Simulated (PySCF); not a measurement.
Correlation energy of Fm (fermium, neutral)

[Rn] 5f12 7s2, one real determinant. Calculation: PySCF 2.14, in cc-pVDZ-X2C; scalar relativity by spin-free X2C-1e. Frozen: [Kr] 4d10 4f14; 40 electrons correlated.

MP2 pair energies summed by pair of shells (mhartree):

```tsv
pair	energy	share (%)
5f-5f	-362.32	28.3
5f-6p	-283.82	22.1
5d-5f	-180.87	14.1
6p-6p	-96.58	7.5
5d-5d	-55.75	4.3
5d-6p	-52.69	4.1
5f-6s	-50.02	3.9
6p-7s	-30.28	2.4
5f-7s	-27.07	2.1
5p-5f	-25.37	2.0
5p-5d	-24.41	1.9
6s-6p	-22.29	1.7
5d-6s	-21.08	1.6
7s-7s	-16.55	1.3
5p-5p	-5.74	0.4
5p-6p	-5.68	0.4
5s-5d	-4.09	0.3
6s-6s	-3.98	0.3
5s-5f	-3.52	0.3
5p-6s	-3.07	0.2
5s-5p	-2.39	0.2
5d-7s	-2.31	0.2
6s-7s	-1.18	0.1
5s-5s	-0.42	0.0
5s-6p	-0.42	0.0
5p-7s	-0.20	0.0
5s-6s	-0.18	0.0
5s-7s	-0.01	0.0
```

Total MP2 correlation energy: -1282.3 mhartree.

Same-spin part -493.89 and opposite-spin part -788.36 mhartree; SCS-MP2 scales them by 1/3 and 6/5 to -1110.7 mhartree.

The reference is one real determinant that mixes LS terms of this configuration.

This basis was not built for core-valence correlation, so the inner-shell part is incomplete.
